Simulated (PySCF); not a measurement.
H₆P₂Si, SMILES P[SiH2]P. Heavy atoms are numbered as in [SiH2:1]([PH2:2])[PH2:3]. Hydrogens are named by the atom that carries them.

The structure is a stationary point at PBE0-D3(BJ)/def2-SVP. One conformer was computed; it need not be the lowest.

Level of theory: B3LYP/def2-TZVPD (PySCF).

Mulliken values depend strongly on the basis, most of all with diffuse functions as here. Atomic charges (e), one atom of each kind:

```
atom        Mulliken  IAO  meta-Löwdin
----------  --------  ---  -----------
Si1 (SiH2)      0.38    ?         0.38
P2 (PH2)       -0.18    ?        -0.12
H on Si1       -0.10    ?        -0.09
H on P2         0.05    ?         0.01
```

Problem. Some entries are withheld; supply them. (An estimate is asked for; the answer gives what the named calculation found.)

Solution. 
- Si1 (SiH2), IAO: 0.43
- P2 (PH2), IAO: -0.07
- H on Si1, IAO: -0.11
- H on P2, IAO: -0.01
